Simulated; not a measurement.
**One molecule, several partners**

HCN beside different partners, each pair relaxed from a docking trial to one local arrangement, named by its closest contact against the van der Waals radii; a more strongly bound one may exist. Pairs that react, share a proton or have a doubtful reference are left out. Counterpoise interaction energies from the frozen fragments; negative means bound. Gas-phase electronic energies, without zero-point energy, by CCSD(T) at an estimated basis limit (MP2 extrapolated from triple and quadruple zeta, plus CCSD(T) − MP2 in triple zeta); the program, def2-TZVPPD and QZVPPD, frozen cores, core potentials past krypton, on PBE0-D4/def2-TZVP structures. Extrapolation: Hartree–Fock as exp(−7.88 √X), correlation as X^−2.97.

| partner | closest contact, atom of HCN first (Å) | interaction energy (kcal/mol) |
| --- | --- | --- |
| GeH₄ | N···Ge 3.47 | -1.22 |
| H₂S | N···H 2.37 | -2.18 |
| CH₃Cl (SMILES CCl) | C···Cl 3.37 | -3.06 |
| NH₃ | H···N 2.04 | ? |
| H₂Te | N···H 2.58 | -1.29 |
| CH₂O₂ (SMILES OC=O) | H···O 2.03 | -4.90 |

(1) What is the interaction energy with NH₃? (Judge from chemistry; the value comes from the calculation.)

The T1 diagnostic stays at or below 0.017. The filled d shells of Ge, Te are correlated in sets not built for that, so values that involve them are less sure.

For scale, one of the runs: CCSD(T)/def2-TZVPPD, 242 basis functions, launched by `dft run in.yaml --threads 4 --pin off --events-out ev --progress --plain --max-ram 9574MiB`. Hardware: 4 CPU threads of an Arm Neoverse V2, shared host. Wall time 110 s; peak host memory 5 GiB.

Answers

(1) Computed: -6.52 kcal/mol. It counts from the two fragments frozen as in the pair.
